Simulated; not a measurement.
Cartesian coordinates in Å:
```
C 0.2918 1.8193 -1.8361
O -0.8167 0.9458 -1.8168
Sn -1.1404 -0.2092 -0.2856
Cl -1.3530 1.1422 1.6095
S 0.8077 -1.5366 0.0411
C 0.7554 -1.7975 1.8402
H 0.3365 2.2766 -2.8276
H 0.1926 2.6188 -1.0927
H 1.2390 1.2964 -1.6569
H -2.6296 -0.9710 -0.5691
H 0.6618 -0.8532 2.3731
H -0.0526 -2.4708 2.1229
H 1.7076 -2.2608 2.0982
```

The species carries charge 0 and has multiplicity 1. Sn takes the def2 core potential.

Q: List the PBE0/def2-TZVPP orbital energies in eV (the Gaussian-basis code of the program). (Best estimate.)

A: The calculation gave: Occupied: -2767.16, -2422.67, -522.63, -279.27, -279.22, -258.99, -217.97, -197.27, -197.14, -197.13, -161.81, -161.74, -161.60, -141.05, -95.75, -95.67, -95.63, -29.99, -29.57, -29.47, -29.38, -29.36, -27.31, -22.51, -21.92, -18.80, -18.00, -14.60, -12.73, -12.51, -12.45, -12.35, -11.83, -10.86, -10.28, -9.39, -9.25, -8.77, -8.38, -7.96, -7.29. Lowest empty: -1.33, -0.50, 0.07, 1.22, 1.44, 1.86, 2.08, 2.35.
